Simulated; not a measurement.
Born–Oppenheimer molecular dynamics of BF$_{2}$H$_{3}$O (7 atoms, charge 0, multiplicity 1). It starts at the highest image of a converged band. Of that band: Neighbouring images differ by up to 1.7 eV, so the band resolves the path poorly. A vibrational analysis at the climbing image gives one clearly imaginary mode, 1603i cm⁻¹: a first-order saddle point.

Theory: RKS CAM-B3LYP-D4/def2-mTZVP.

```yaml
ensemble: NVE (velocity Verlet)
time_step: 0.5 fs
steps_asked: 200
starting_velocities_drawn_for: 300 K
seed: 9458
```

First frame:

```xyz
7
Properties=species:S:1:pos:R:3
B 0.010 0.233 0.120
O 0.011 -0.097 1.612
H -0.866 -0.391 1.905
F 1.129 -0.145 -0.504
F -1.174 -0.031 -0.466
H 0.087 1.600 0.369
H 0.015 1.112 1.289
```

What does the run give?

All steps were run.

| Property | Result |
| --- | --- |
| steps done | 200 |
| time covered | 100 fs |
| mean temperature over the second half | 1400 K |
| spread of the potential energy over the second half | 17.8 meV per atom |
| mean potential energy of the second half above the start | -101.7 meV per atom |

The conserved energy stayed within 0.63 meV per atom of its start (net change -0.28 meV per atom), so the integration is sound. The kinetic energy rose, since the run started high on the potential surface and went downhill. It ends in pieces (BF2H + H2O), so much of that is their flight and rotation, not heat. A run of 0.1 ps of so small a system gives no equilibrium averages. The orbitals stay closed-shell, which can raise the energy where a bond breaks towards radicals; this wasn't checked here.

What happens to the structure?

Between its relaxed ends the band would form B1–H6, O2–H7 and break H6–H7. These pairs go: B1–H6 1.39 → 1.14 Å, O2–H7 1.25 → 1.01 Å, H6–H7 1.04 → 4.46 Å. In the last frame they stand as after the step (other bonds may differ from the relaxed reactants and products). Also parted: B1–O2 1.53 → 4.16 Å. It ends as BF2H + H2O. Pairs count as bonded within 1.25 times the sum of covalent radii (0.12 Å more for H–H). Another seed would give other details.

How do temperature and energy run in time?


```
time (fs)  T (K)  potential energy less start (eV)  conserved less start (meV/atom)
      0.0    300                             0.000                             0.00
      5.0    407                            -0.068                             0.07
     10.0   1184                            -0.574                            -0.38
     15.0   1952                            -1.069                            -0.25
     20.0   1918                            -1.049                            -0.45
     25.0   1442                            -0.741                            -0.41
     30.0   1546                            -0.806                            -0.03
     35.0   1685                            -0.896                            -0.07
     40.0    976                            -0.436                             0.21
     45.0   1610                            -0.848                            -0.15
     50.0   1275                            -0.630                            -0.03
     55.0   1232                            -0.605                            -0.37
     60.0   1833                            -0.994                            -0.54
     65.0   1551                            -0.809                            -0.16
     70.0   1259                            -0.620                             0.01
     75.0   1485                            -0.765                             0.02
     80.0   1223                            -0.597                             0.01
     85.0   1264                            -0.623                            -0.03
     90.0   1646                            -0.872                            -0.32
     95.0   1339                            -0.674                            -0.28
    100.0   1495                            -0.774                            -0.28
```

The run took 6.8 min on 2 threads of Intel(R) Xeon(R) Platinum 8259CL CPU @ 2.50GHz (Skylake/Cascade Lake), on a shared host, peak memory 0.23 GiB.
